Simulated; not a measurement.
Values are calculated unless marked as measured or tabulated.
Np XXXV, configuration [Kr] 4d10 4f13.

Code: a radial shooting solver on a logarithmic mesh with Libxc functionals. Model: scalar-relativistic Kohn-Sham, SCAN, spin-polarised, spherical densities, finite nucleus; open shells are filled with parallel spins first (spin-orbit coupling, left out, can overturn this in heavy ions); meta-GGA in the generalised Kohn-Sham scheme; Fermi nuclear charge, rms radius 5.7436 fm.

Energy parts (hartree):
part                       energy
total                 -28187.2289
kinetic                33339.4529
electron-nucleus      -69080.9347
Hartree                 7994.8853
exchange-correlation    -440.6323

Orbitals (lengths in bohr, moments of r in powers of bohr; r(max) is where P^2 peaks):
orbital  occ.  eigenvalue (hartree)    r(max)
1s down     1             -4419.313  0.007970
1s up       1             -4419.313  0.007970
2s up       1             -863.4250   0.04747
2s down     1             -863.4214   0.04747
2p up       3             -721.8044   0.04069
2p down     3             -721.8012   0.04069
3s up       1             -248.1622    0.1343
3s down     1             -248.1202    0.1342
3p up       3             -208.7346    0.1372
3p down     3             -208.6858    0.1372
3d up       5             -175.0523    0.1123
3d down     5             -175.0091    0.1123
4s up       1             -91.27307    0.2975
4s down     1             -91.18328    0.2976
4p up       3             -78.11799    0.3172
4p down     3             -78.03358    0.3173
4d up       5             -65.07854    0.3185
4d down     5             -64.99470    0.3185
4f up       7             -51.58432    0.2727
4f down     6             -51.49092    0.2728

The highest occupied level is 4f down at -1401.1 eV. The electron density at the nucleus is 7.448e+06 e/bohr^3 (large components only). Spin moment in Bohr magnetons: 1. Summed over all electrons, <r^2> = 4.357 bohr^2, which gives a Langevin (diamagnetic) susceptibility term of -3.45 x 10^-6 cm^3/mol.

Cost: the calculation behind this took 0.2 s of wall time on one thread (processor not recorded).
